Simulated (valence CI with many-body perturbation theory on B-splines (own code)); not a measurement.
Forbidden lines of Th XX

Computed by valence CI with perturbative core correlation (CI+MBPT): three valence electrons over a frozen Dirac-Fock core [Xe] 4f14, radial functions for each j: 9 s, 9 p, 10 d, 8 f, 5 g, 3 h, 1 i, with the one-electron correlation potential Σ1 (screened to all orders), the two-electron term Σ2, the three-electron term Σ3, Breit, model QED; selected single and double excitations, second order for the rest (own B-spline code, finite nucleus).

No measured spectrum was set against this ion. As an estimate, terms of the open shell hold to 2 to 4 % of their energy, and close levels can change places. Only levels of the ground parity were solved; by the run's estimate the other parity begins above the list, which can be wrong where configurations are misplaced.

Lines 1 to 50 of 60 in falling wavelength, among levels below 31.925 eV, chosen from the decays that carry over 1 % of a level's rate. Wavelengths and rates use the calculated energies, so an error of 3000 cm⁻¹ moves a line at 5232 nm by 160 % and its rate by three times that or more. Electric multipoles are in the length gauge, E1 and E2 with the static RPA response of the core. Weak lines are less certain than strong ones. Lines between different terms over intervals too small for the method are left out, as are lines whose strength nearly cancels. Intervals below about 3000 cm⁻¹, as at the head of this list, are uncertain by tens of per cent. The highest levels of a list are the least certain.

Levels are named by their leading jj configuration (3d3/2^4 stands for four electrons in 3d with j = 3/2), which in mixed levels can hold well under half, so a name can repeat and another be missing. Letters in brackets count levels of one name in rising energy.

```
λ vac (nm)                      Upper                      Lower  Type   A (s⁻¹)  Branch %
      5232      (5d3/2^2 5d5/2) J=9/2      (5d3/2^2 5d5/2) J=7/2    M1  5.51e-02      99.8
     620.0      (5d3/2^2 5d5/2) J=7/2  (5d3/2^2 5d5/2) J=5/2 [a]    M1  6.68e+01      94.1
     509.4  (5d3/2 5d5/2^2) J=5/2 [b]  (5d3/2 5d5/2^2) J=3/2 [a]    M1  5.45e+01       1.3
     283.2  (5d3/2 5d5/2^2) J=3/2 [a]  (5d3/2^2 5d5/2) J=5/2 [b]    M1  1.35e+02       1.1
     281.4  (5d3/2^2 5d5/2) J=5/2 [b]      (5d3/2^2 5d5/2) J=7/2    M1  4.20e+01       4.1
     272.5            (5d5/2^3) J=3/2  (5d3/2 5d5/2^2) J=3/2 [b]    M1  2.16e+02       1.6
     271.1  (5d3/2 5d5/2^2) J=7/2 [b]  (5d3/2 5d5/2^2) J=7/2 [a]    M1  1.10e+02       3.3
     242.3  (5d3/2^2 5d5/2) J=5/2 [b]      (5d3/2^2 5d5/2) J=3/2    M1  3.14e+02      30.9
     226.8  (5d3/2 5d5/2^2) J=5/2 [a]  (5d3/2^2 5d5/2) J=5/2 [b]    M1  8.82e+02      14.8
     216.5  (5d3/2 5d5/2^2) J=3/2 [b]      (5d3/2 5d5/2^2) J=1/2    M1  3.26e+02       3.8
     197.7  (5d3/2 5d5/2^2) J=3/2 [b]  (5d3/2 5d5/2^2) J=3/2 [a]    M1  5.29e+02       6.2
     193.5  (5d3/2^2 5d5/2) J=5/2 [b]  (5d3/2^2 5d5/2) J=5/2 [a]    M1  7.61e+01       7.5
     187.7            (5d5/2^3) J=5/2  (5d3/2 5d5/2^2) J=3/2 [b]    M1  6.06e+02       3.3
     182.0  (5d3/2 5d5/2^2) J=5/2 [b]  (5d3/2^2 5d5/2) J=5/2 [b]    M1  1.43e+03      35.3
     179.8            (5d5/2^3) J=9/2     (5d3/2 5d5/2^2) J=11/2    M1  3.80e+02       3.0
     176.7  (5d3/2 5d5/2^2) J=7/2 [a]      (5d3/2^2 5d5/2) J=7/2    M1  1.80e+03      18.2
     176.2  (5d3/2^2 5d5/2) J=5/2 [a]            (5d3/2^3) J=3/2    M1  4.83e+03     100.0
     172.6  (5d3/2 5d5/2^2) J=7/2 [b]  (5d3/2^2 5d5/2) J=5/2 [b]    M1  3.23e+02       9.8
     162.4      (5d3/2 5d5/2^2) J=9/2      (5d3/2^2 5d5/2) J=9/2    M1  3.46e+03      61.3
     157.5      (5d3/2 5d5/2^2) J=9/2      (5d3/2^2 5d5/2) J=7/2    M1  2.17e+03      38.6
     148.9      (5d3/2^2 5d5/2) J=3/2            (5d3/2^3) J=3/2    M1  3.99e+03      99.6
     147.8            (5d5/2^3) J=3/2  (5d3/2 5d5/2^2) J=5/2 [b]    M1  4.30e+02       3.3
     146.2  (5d3/2 5d5/2^2) J=3/2 [a]      (5d3/2^2 5d5/2) J=1/2    M1  1.29e+03      10.1
     139.5            (5d5/2^3) J=9/2      (5d3/2 5d5/2^2) J=9/2    M1  4.98e+03      39.8
     137.5  (5d3/2 5d5/2^2) J=7/2 [a]  (5d3/2^2 5d5/2) J=5/2 [a]    M1  8.09e+03      81.7
     137.4      (5d3/2 5d5/2^2) J=1/2      (5d3/2^2 5d5/2) J=1/2    M1  7.44e+03      93.5
     137.2      (5d3/2^2 5d5/2) J=7/2            (5d3/2^3) J=3/2    E2  4.16e+00       5.9
     132.7      (5d3/2^2 5d5/2) J=1/2            (5d3/2^3) J=3/2    M1  1.49e+03      97.8
     132.7      (5d3/2^2 5d5/2) J=1/2            (5d3/2^3) J=3/2    E2  2.11e+01       1.4
     130.6  (5d3/2 5d5/2^2) J=3/2 [a]      (5d3/2^2 5d5/2) J=3/2    M1  7.55e+03      59.2
     128.8     (5d3/2 5d5/2^2) J=11/2      (5d3/2^2 5d5/2) J=9/2    M1  2.44e+03      98.9
     127.4            (5d5/2^3) J=3/2  (5d3/2 5d5/2^2) J=5/2 [a]    M1  4.49e+03      34.0
     127.3            (5d5/2^3) J=9/2  (5d3/2 5d5/2^2) J=7/2 [a]    M1  7.03e+03      56.2
     125.6  (5d3/2 5d5/2^2) J=5/2 [a]      (5d3/2^2 5d5/2) J=7/2    M1  2.88e+02       4.8
     123.5      (5d3/2 5d5/2^2) J=1/2      (5d3/2^2 5d5/2) J=3/2    M1  3.99e+02       5.0
     123.1            (5d5/2^3) J=5/2  (5d3/2 5d5/2^2) J=7/2 [b]    M1  1.79e+03       9.6
     120.6            (5d5/2^3) J=3/2      (5d3/2 5d5/2^2) J=1/2    M1  2.90e+03      22.0
     118.7            (5d5/2^3) J=5/2  (5d3/2 5d5/2^2) J=5/2 [b]    M1  2.84e+03      15.3
     117.2  (5d3/2 5d5/2^2) J=5/2 [a]      (5d3/2^2 5d5/2) J=3/2    M1  4.03e+03      67.6
     116.4  (5d3/2 5d5/2^2) J=3/2 [b]  (5d3/2^2 5d5/2) J=5/2 [b]    M1  4.34e+03      51.1
     115.0  (5d3/2 5d5/2^2) J=3/2 [a]  (5d3/2^2 5d5/2) J=5/2 [a]    M1  3.59e+03      28.1
     114.6            (5d5/2^3) J=3/2  (5d3/2 5d5/2^2) J=3/2 [a]    M1  4.78e+03      36.2
     110.5  (5d3/2 5d5/2^2) J=5/2 [b]      (5d3/2^2 5d5/2) J=7/2    M1  2.21e+03      54.7
     109.2  (5d3/2 5d5/2^2) J=7/2 [b]      (5d3/2^2 5d5/2) J=9/2    M1  1.23e+03      37.2
     107.0  (5d3/2 5d5/2^2) J=7/2 [b]      (5d3/2^2 5d5/2) J=7/2    M1  1.29e+03      38.9
     105.2            (5d5/2^3) J=5/2  (5d3/2 5d5/2^2) J=5/2 [a]    M1  4.56e+03      24.6
     104.4  (5d3/2 5d5/2^2) J=5/2 [a]  (5d3/2^2 5d5/2) J=5/2 [a]    M1  5.79e+02       9.7
     96.30            (5d5/2^3) J=5/2  (5d3/2 5d5/2^2) J=3/2 [a]    M1  5.24e+03      28.2
     93.80  (5d3/2 5d5/2^2) J=5/2 [b]  (5d3/2^2 5d5/2) J=5/2 [a]    M1  2.79e+02       6.9
     92.22  (5d3/2^2 5d5/2) J=5/2 [b]            (5d3/2^3) J=3/2    M1  5.66e+02      55.8
```

The run behind this took 91 s on one thread of Arm Neoverse V1. The host was shared with other jobs, which can slow a run.
